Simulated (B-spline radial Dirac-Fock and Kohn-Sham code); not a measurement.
# Energy-loss ionisation edge M2 (3p1/2) of Th

System: neutral thorium in the configuration [Rn] 6d2 7s2. These are calculated numbers from a radial finite-basis atomic code; the model is the first Born approximation with generalised oscillator strengths from a Dirac-Hartree-Slater potential (longitudinal and transverse terms; continuum final states only, so no white lines or fine structure). The edge is taken at 4830.0 eV (tabulated value).

Edge shape dσ/dE in barn per eV:

```
E − edge (eV)  60 kV, 50 mrad  80 kV, 5 mrad  300 kV, 100 mrad
            1          0.0340       0.000743            0.0590
            3          0.0373       0.000801            0.0671
            6          0.0417       0.000871            0.0796
           10          0.0455       0.000930            0.0911
           15          0.0469       0.000950            0.0957
           20          0.0468       0.000944            0.0962
           30          0.0462       0.000925            0.0962
           40          0.0459       0.000918            0.0962
           50          0.0457       0.000913            0.0957
           65          0.0451       0.000903            0.0945
           80          0.0445       0.000889            0.0936
          100          0.0438       0.000875            0.0926
          125          0.0430       0.000857            0.0912
          150          0.0422       0.000839            0.0900
          200          0.0406       0.000805            0.0877
          250          0.0391       0.000771            0.0855
          300          0.0377       0.000740            0.0834
```

For the first setting the maximum lies 15 eV above the edge. The intensity 300 eV above the edge is 80 % of the maximum.
